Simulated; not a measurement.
A set of 12 reactions (redistribution), with CCSD(T)/CBS values in kJ/mol:

| reaction | ΔE |
| --- | --- |
| `C[S][Sn][OH]` + `O[B-]1(F)OC(C(F)(F)F)=CC(C(F)(F)F)=[O+]1` → `[OH][Sn-]1[O]C(C(F)(F)F)=CC(C(F)(F)F)=[O+]1` + `CSB(O)F` | -14.1 |
| `O[SiH2][O][GeH2][OH]` + `O[SiH](F)N[SiH3]` → `O[SiH2]N[SiH](O)F` + `[OH][GeH2][O][SiH3]` | 3.4 |
| `S[SiH2][SiH2][GeH3]` + `CO[Si](C)(O)F` → `CO[Si](C)(F)[GeH3]` + `O[SiH2][SiH2]S` | 58.7 |
| `N[Si](N)(Cl)Cl` + `C[CH2][InH][NH2]` → `N[SiH](N)Cl` + `C[CH2][In]([NH2])[Cl]` | -29.6 |
| `[OH][Al]([F])[SH]` + `[NH2][Al]([F])[O][SiH3]` → `[NH2][Al]([OH])[SH]` + `[F][Al]([F])[O][SiH3]` | 9.5 |
| `S=C[SiH2][SnH3]` + `NBBr` → `S=C[SiH2]Br` + `N[BH][SnH3]` | 20.9 |
| `[NH2][Ta]([NH2])(=[O])[F]` + `BO[SiH2]C` → `[CH3][Ta]([NH2])(=[O])[F]` + `BO[SiH2]N` | 35.6 |
| `FBC[SiH3]` + `C=N[SiH](N)Cl` → `N[SiH](Cl)BF` + `C=NC[SiH3]` | 168.9 |
| `[CH3][AlH][SiH](C)S` + `CO[SiH3]` → `C[SiH](S)O[SiH3]` + `[CH3][AlH][CH3]` | -224.1 |
| `[Cl][In]([Cl])[Cl]` + `O[SiH](O)S[SiH](O)O` → `[OH][In]([Cl])[Cl]` + `O[SiH](O)S[SiH](O)Cl` | 91.4 |
| `[BH2][GeH2][CH3]` + `C[O][Ga]([SH])[Br]` → `C[BH][GeH2][CH3]` + `[OH][Ga]([SH])[Br]` | -104.6 |
| `N[SiH2][O][GeH3]` + `BCC[SiH3]` → `B[CH2][GeH3]` + `N[SiH2]OC[SiH3]` | 84.0 |

Isolated molecules relaxed with PBE0-D4/def2-TZVP; ΔE leaves out vibrations. CCSD(T)/CBS is the MP2 limit (def2-TZVPP, def2-QZVPP) plus CCSD(T) − MP2 in def2-TZVPP, frozen cores. Functionals use def2-TZVPP. B3LYP here is the variant with VWN-RPA as its local correlation; programs differ in this. def2 core potentials past Kr. For Br, Ga, Ge, In, Sn, Ta outer-core shells are correlated without core-valence functions, which leaves a few kJ/mol of doubt a bond. Scalar relativity is left out up to krypton. One conformer a species, not always the lowest.

Problem. Give the mean, mean absolute and largest difference (level minus CCSD(T)/CBS, kJ/mol) for: PBE-D4, r2SCAN-D4, PBE0-D4, ωB97X-V, ωB97M-V, B2PLYP, PBE, B3LYP, MP2/def2-TZVPP, CCSD/def2-TZVPP, MP2/def2-QZVPP, SCS-MP2/def2-QZVPP, HF/CBS(def2), CCSD/CBS(def2). (Estimate.)

Solution. Computed: 
| level | mean | mean absolute | largest |
| --- | --- | --- | --- |
| PBE-D4 | 1.3 | 9.2 | 26.4 |
| r2SCAN-D4 | 2.3 | 3.3 | 10.1 |
| PBE0-D4 | 2.8 | 6.1 | 17.8 |
| ωB97X-V | 1.4 | 3.2 | 7.9 |
| ωB97M-V | 1.2 | 3.1 | 8.4 |
| B2PLYP | 0.9 | 2.0 | 3.8 |
| PBE | 1.1 | 9.2 | 29.0 |
| B3LYP | 0.7 | 4.8 | 9.0 |
| MP2/def2-TZVPP | 1.1 | 3.3 | -9.7 |
| CCSD/def2-TZVPP | 2.2 | 2.4 | 7.7 |
| MP2/def2-QZVPP | -0.3 | 3.4 | -12.8 |
| SCS-MP2/def2-QZVPP | -0.4 | 2.7 | 7.4 |
| HF/CBS(def2) | 3.2 | 7.1 | 22.9 |
| CCSD/CBS(def2) | 0.1 | 1.0 | 3.2 |

The largest T1 diagnostic in the set is 0.020, for `[NH2][Ta]([NH2])(=[O])[F]` (customary mark 0.02).

CCSD(T)/CBS is a level of theory with its own doubt, and the functionals carry their triple-zeta basis error, so these figures describe this set and don't rank the functionals.

Wall times of runs on species here (4 to 18 atoms): PBE-D4/def2-TZVPP single point (48 runs), 1.1 to 18 s each on 2 to 11 threads, plus one NVIDIA H100 GPU for 8 of the runs; B97M-V/def2-TZVPP single point (33 runs), 2.5 to 20 s each on 2 to 11 threads, plus one NVIDIA H100 GPU for 4 of the runs; MP2/def2-QZVPP single point (48 runs), 3.9 to 61 s each on 2 to 11 threads, plus one NVIDIA H100 GPU for 10 of the runs; PBE0-D4/def2-TZVP vibrational analysis (30 runs), 40 s to 4.8 min each on 2 to 4 threads, plus one NVIDIA H100 GPU for 2 of the runs. They ran on various AMD EPYC, Arm Neoverse and Intel Xeon processors (where recorded). Some hosts and some GPUs were shared with other jobs. The program was a development build.
